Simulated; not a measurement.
Reactions of C3H10B2, SMILES `BCC(B)C`.

Program: an electronic-structure code. Geometries: PBE0-D4/def2-TZVP. ΔE: electronic, gas phase. CCSD(T)/CBS adds triple-zeta CCSD(T) − MP2 to the extrapolated MP2 energy (def2 sets, frozen cores). This one scheme is used for every species, atoms too. DFT in def2-TZVPP. No spin–orbit coupling; open shells (•) take unrestricted orbitals. Spin–orbit coupling would lower the free atoms: a little for B, C. Bonds to Br are less sure, by a few kJ/mol each and by 10 to 20 or more in all where they break to atoms, as the def2 sets lack core-valence functions. Scalar relativity is left out up to krypton. One conformer a species, not always the lowest. Close contacts that the SMILES don't draw, and that count in the energies: Br···B 2.40 Å in `B[SiH](Br)N=C`; O···B 1.76 Å in `BC(C)CO`; Cl···B 2.13 Å in `BC(C)Cl`.

```csv
reaction,PBE0-D4 (kcal/mol),CCSD/CBS(def2) (kcal/mol),CCSD(T)/CBS(def2) (kcal/mol)
`BCC(B)C` + H₂O → `BCC(C)O` + BH₃,24.9,19.1,21.8
`BCC(B)C` + `NB(O)Cl` → `BOB(N)Cl` + `BC(C)C`,-19.9,-26.0,-23.6
`BCC(B)C` + `C=N[SiH](O)Br` → `B[SiH](Br)N=C` + `BCC(C)O`,46.9,48.5,49.1
`BCC(B)C` + `C=C=N` → `BC(C)N=C=C` + `BC`,9.0,4.3,6.5
`BCC(B)C` + `N=CO` → `BN=CO` + `BC(C)C`,-19.2,-21.6,-19.7
`BCC(B)C` + H₂O → `BC(C)CO` + BH₃,27.0,24.1,25.7
`BCC(B)C` + H₂ → `BC(C)C` + BH₃,5.3,-1.6,1.9
`BCC(B)C` → `BC(B)C` + `[CH2]` (triplet),105.3,99.1,103.8
`BCC(B)C` → 2 B• + 3 C• + 10 H•,1362.2,1330.3,1345.7
`BCC(B)C` + HCl → `BC(C)Cl` + `BC`,3.9,1.8,3.0
```

Largest T1 diagnostic: 0.015, for `BN=CO`.

Wall times of runs on species here (2 to 15 atoms): PBE0-D4/def2-TZVPP single point (20 runs), 0.05 to 6 s each; PBE0-D4/def2-TZVP relaxation (20 runs), 0.15 s to 2 min each; PBE0-D4/def2-TZVP vibrational analysis (15 runs), 0.15 s to 5.3 min each; CCSD(T)/def2-TZVPP single point (20 runs), 0.1 s to 14 min each. They ran on 2 to 4 threads of various AMD EPYC, Arm Neoverse and Intel Xeon processors (where recorded). Some hosts were shared, so the times are rough. The program was a development build.
